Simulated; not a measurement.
Program: an electronic-structure code.

The input (input.yaml):

```yaml
crystal:
  periodic: [false, false, false]
  atoms:
    - { symbol: O, position_ang: [-0.168245, 1.388346, -0.849437] }
    - { symbol: Al, position_ang: [-0.03617, -0.072047, -0.028522] }
    - { symbol: O, position_ang: [1.050224, -0.194849, 1.247573] }
    - { symbol: Cl, position_ang: [-1.210708, -1.71865, -0.592814] }
    - { symbol: H, position_ang: [-0.764402, 1.524081, -1.580531] }
    - { symbol: H, position_ang: [1.171402, -0.99078, 1.757632] }
basis:
  gaussian: { orbitals: "6-31G*" }
hamiltonian:
  xc: { name: BHLYP }
neb:
  order_check: false
  images: 0
  f_tol: 0.5
  max_iterations: 8
  final_atoms:
    - { symbol: O, position_ang: [-0.07264403, 1.26113103, -0.68316058] }
    - { symbol: Al, position_ang: [-0.13300736, -0.29602396, -0.03916881] }
    - { symbol: O, position_ang: [0.84487369, -0.73043218, 1.25844198] }
    - { symbol: Cl, position_ang: [-1.42501455, -1.73278534, -0.82959227] }
    - { symbol: H, position_ang: [-0.61518487, 1.54122233, -1.41587275] }
    - { symbol: H, position_ang: [1.44307813, -0.10701089, 1.66325343] }
  initial_path:
    images:
      - { positions_ang: [[-0.168245, 1.388346, -0.849437], [-0.03617, -0.072047, -0.028522], [1.050224, -0.194849, 1.247573], [-1.210708, -1.71865, -0.592814], [-0.764402, 1.524081, -1.580531], [1.171402, -0.99078, 1.757632]] }
      - { positions_ang: [[0.02481558, 1.35048629, -1.01360106], [0.02348118, -0.11758141, -0.14475621], [1.09317692, -0.30183793, 1.18779029], [-1.25391554, -1.70067817, -0.70790703], [-0.86714294, 1.39725088, -1.15231324], [1.02168581, -0.69153867, 1.78468826]] }
      - { positions_ang: [[0.21787616, 1.31262658, -1.17776512], [0.08313235, -0.16311581, -0.26099041], [1.13612983, -0.40882685, 1.12800757], [-1.29712309, -1.68270634, -0.82300007], [-0.96988388, 1.27042075, -0.72409549], [0.87196962, -0.39229733, 1.81174451]] }
      - { positions_ang: [[0.41093674, 1.27476688, -1.34192918], [0.14278353, -0.20865022, -0.37722462], [1.17908275, -0.51581578, 1.06822486], [-1.34033063, -1.66473451, -0.9380931], [-1.07262481, 1.14359063, -0.29587773], [0.72225343, -0.093056, 1.83880077]] }
      - { positions_ang: [[0.24974315, 1.27022159, -1.12233964], [0.05085323, -0.2377748, -0.26453935], [1.06767973, -0.58735458, 1.13163056], [-1.3685586, -1.68741812, -0.90192616], [-0.92014483, 1.27613453, -0.6692094], [0.96252833, -0.09770763, 1.78028499]] }
      - { positions_ang: [[0.08854956, 1.26567631, -0.90275011], [-0.04107707, -0.26689938, -0.15185408], [0.95627671, -0.65889338, 1.19503627], [-1.39678658, -1.71010173, -0.86575921], [-0.76766485, 1.40867843, -1.04254108], [1.20280323, -0.10235926, 1.72176921]] }
      - { positions_ang: [[-0.07264403, 1.26113103, -0.68316058], [-0.13300736, -0.29602396, -0.03916881], [0.84487369, -0.73043218, 1.25844198], [-1.42501455, -1.73278534, -0.82959227], [-0.61518487, 1.54122233, -1.41587275], [1.44307813, -0.10701089, 1.66325343]] }
```

Launched with:

```bash
$ dft run input.yaml --threads 1 --pin off --max-ram 2048MiB --backend cpu --events-out ev --progress --plain --runs-dir out
```

**Question.** What does the program answer?

**Answer.** The program refused the input.

```
Error: 2 input errors — fix all and re-run
  1. invalid value for `neb.images`: must be ≥ 1; got 0
  2. invalid value for `neb.initial_path`: its number of entries is 7 where neb.images is 0 — a listed band holds both endpoints and every movable image in path order, neb.images + 2 = 2 entries, and is never re-spaced: set neb.images to 5, or list 2 entries
```

Run time: the BHLYP/6-31G* path search behind this (6 atoms in its input) lasted 0.04 s of wall time on one thread of Arm Neoverse V1. The host was shared, so the time is rough. The program was a development build.
